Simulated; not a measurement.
Valence configurations of Mt I (all share [Rn]). Method: scalar-relativistic Kohn-Sham, LDA (Slater exchange, Perdew-Wang correlation), spin-unpolarised, spherical densities, point nucleus; computed with a radial shooting solver on a logarithmic mesh with Libxc functionals. Order these by energy: 5f14 6d7.5 7s1.5; 5f13 6d8 7s2; 5f14 6d5 7s2 7p2; 5f14 6d6.5 7s2 7p0.5; 5f13 6d7 7s2 7p1; 5f12 6d7 7s2 7p2; 5f14 6d7 7s1.5 7p0.5; 5f14 6d8 7s1; 5f14 6d7 7s2; 5f13.5 6d6.5 7s2 7p1.

Answer. From the lowest, in eV above it: 5f14 6d7 7s2 0.000; 5f14 6d7.5 7s1.5 1.220; 5f14 6d8 7s1 2.532; 5f14 6d6.5 7s2 7p0.5 2.678; 5f14 6d7 7s1.5 7p0.5 3.709; 5f14 6d5 7s2 7p2 13.473; 5f13.5 6d6.5 7s2 7p1 28.916; 5f13 6d8 7s2 46.544; 5f13 6d7 7s2 7p1 53.299; 5f12 6d7 7s2 7p2 115.69. A standard periodic table (an extrapolation for this element) lists [Rn] 5f14 6d7 7s2 as the ground configuration; this level of theory agrees among the configurations tried. The energies are those of spherical spin-averaged densities, not of single terms.

Time and hardware: 10 timed runs behind this needed 0.28 to 0.3 s of wall time each (median 0.29 s), on one thread (processor not recorded).
